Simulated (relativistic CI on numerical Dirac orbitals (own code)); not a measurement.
## Electric-dipole transitions in Cf LXVII

Calculated at this level of theory: Dirac-Coulomb-Breit CI, orbitals from a KLI potential per configuration, QED by a radiative potential, unscaled Slater integrals (own radial code, finite nucleus).

Configuration list (outside the closed core [Ar] 3d10): 4s2 4p2, 4s2 4p 4d, 4s 4p3, 4s2 4d2, 4p4, 4s2 4p 4f, 4s 4p2 4d, 4s2 4f2, 4s 4p2 4f, 4p2 4d2, 4s2 4d 4f, 4s 4p 4d2, 4p3 4d, 4p2 4f2, 4s 4p 4d 4f, 4p3 4f, 4s 4p 4f2, 4s2 4d 5s, 4p2 4d 4f, 4s2 4p 5s, 4s2 4f 5s, 4s2 4p 5p, 4s 4p 4d 5s, 4p3 5s, 4s2 4p 5d, 4s 4p2 5s, 4s 4p 4f 5s, 4s2 4p 5f, 4p2 4d 5s, 4s2 4p 5g, 4s 4p2 5p, 4s2 5s2, 4p2 4f 5s, 4s 4p2 5d, 4s 4p2 5f, 4s2 4p 6s. Levels of other configurations are missing.

```
λ vac (nm)                 Lower                   Upper   A (s⁻¹)  log gf  S velocity/length
    1.7287   4s2 4p 4d 3F°_2 [6]       4s2 4d2 3F_2 [63]  9.57e+12    0.33               1.00
    1.7516   4s 4p2 4d 3D_1 [10]    4s 4p 4d2 3D°_1 [94]  1.69e+13    0.37               0.97
    1.7557      4s2 4p2 3P_0 [1]     4s2 4p 4d 3D°_1 [7]  1.57e+13    0.34               1.01
    1.7560   4s 4p2 4d 3D_2 [11]    4s 4p 4d2 3D°_2 [96]  1.54e+13    0.55               0.96
    1.7605      4s2 4p2 3P_1 [2]    4s2 4p 4d 3P°_1 [29]  1.03e+13    0.16               1.00
    1.7610      4s 4p3 3D°_1 [5]     4s 4p2 4d 3F_2 [52]  8.82e+12    0.31               1.01
    1.7676      4s2 4p2 3P_1 [2]    4s2 4p 4d 3D°_2 [26]  5.58e+12    0.12               1.01
    1.7687      4s 4p3 3P°_2 [4]     4s 4p2 4d 3D_2 [48]  1.18e+13    0.44               1.01
    1.7691      4s 4p3 3D°_1 [5]     4s 4p2 4d 3D_1 [51]  1.46e+13    0.31               1.00
    1.7767   4s2 4p 4f 3G_4 [25]   4s2 4d 4f 3H°_5 [179]  9.68e+12    0.70               1.01
    1.7769      4s 4p3 3P°_2 [4]     4s 4p2 4d 3D_3 [46]  7.51e+12    0.40               1.01
    1.7779  4s 4p2 4f 3F°_4 [36]  4s 4p 4d 4f 3G_5 [258]  1.12e+13    0.77               1.01
    1.7790      4s2 4p2 1D_2 [3]    4s2 4p 4d 3F°_3 [27]  9.22e+12    0.49               1.01
    1.7835      4s2 4p2 1D_2 [3]    4s2 4p 4d 3D°_2 [26]  8.42e+12    0.30               1.00
    1.7839     4s 4p3 3D°_3 [18]    4s 4p2 4d 3F_4 [167]  7.37e+12    0.50               1.01
    1.7905   4s2 4p 4f 3G_3 [17]   4s2 4d 4f 3H°_4 [159]  1.09e+13    0.67               1.01
    1.7970   4s2 4p 4d 3F°_3 [9]       4s2 4d2 1G_4 [75]  7.52e+12    0.52               1.02
    1.8055   4s2 4p 4d 3D°_1 [7]       4s2 4d2 3F_2 [63]  1.19e+13    0.46               1.01
    1.9693   4s2 4p 4d 3F°_3 [9]     4s 4p2 4d 1F_3 [70]  4.75e+12    0.29               0.99
    1.9734   4s2 4p 4d 3F°_2 [6]     4s 4p2 4d 3G_3 [50]  6.05e+12    0.39               1.00
    1.9768  4s2 4p 4d 3F°_3 [27]    4s 4p2 4d 3F_3 [177]  9.96e+12    0.61               0.99
    1.9785      4s2 4p2 1D_2 [3]       4s 4p3 3S°_1 [23]  6.79e+12    0.08               0.99
    1.9872      4s2 4p2 1D_2 [3]       4s 4p3 1D°_2 [22]  7.54e+12    0.35               0.99
    1.9971   4s2 4p 4d 3D°_1 [7]     4s 4p2 4d 3F_2 [52]  7.95e+12    0.38               1.00
    2.0173   4s2 4p 4d 3F°_3 [9]     4s 4p2 4d 3F_4 [64]  3.72e+12    0.31               1.00
    2.0207   4s2 4p 4d 3P°_2 [8]     4s 4p2 4d 3D_3 [62]  6.48e+12    0.44               1.00
    3.5179     4s2 4p2 3P_2 [12]    4s2 4p 4d 3D°_3 [35]  2.28e+12    0.47               1.02
    3.6073      4s2 4p2 3P_1 [2]     4s2 4p 4d 3P°_2 [8]  1.13e+12    0.04               1.02
    3.6260      4s 4p3 3P°_2 [4]     4s 4p2 4d 3D_3 [14]  9.47e+11    0.12               1.01
    3.6567      4s2 4p2 1D_2 [3]     4s2 4p 4d 3F°_3 [9]  9.91e+11    0.14               1.02
```

Terms are leading LS components. Brackets give the number of a level in order of energy, since labels repeat. The list gives strong lines, with weight on those to low levels, among the lowest 400 of 1751 levels, so that lines to higher ones, which can be the strongest, are missing. Levels whose partners in the same complex of configurations lie outside the list can be far off, and so can their lines. Rates are taken at the computed energies, electric ones in the length gauge. A velocity-to-length ratio far from 1 marks an uncertain rate.

At this charge energies of transitions that change n are usually good to better than 1 %, and those within a shell (Δn = 0) to a few per cent.

Q: From the table, what is the radiative lifetime of 4s2 4d2 3F_2?

A: The listed rates from this level add up to about 2.14e+13 s⁻¹, 98 % of its decay; with all channels τ = 4.58e-14 s.

LS names give the leading component of a level, which can be under half, so a name can repeat, a term be missing and a line seem to break the LS rules.

Cost: the run behind this took 2.4 s on one thread (processor not recorded).
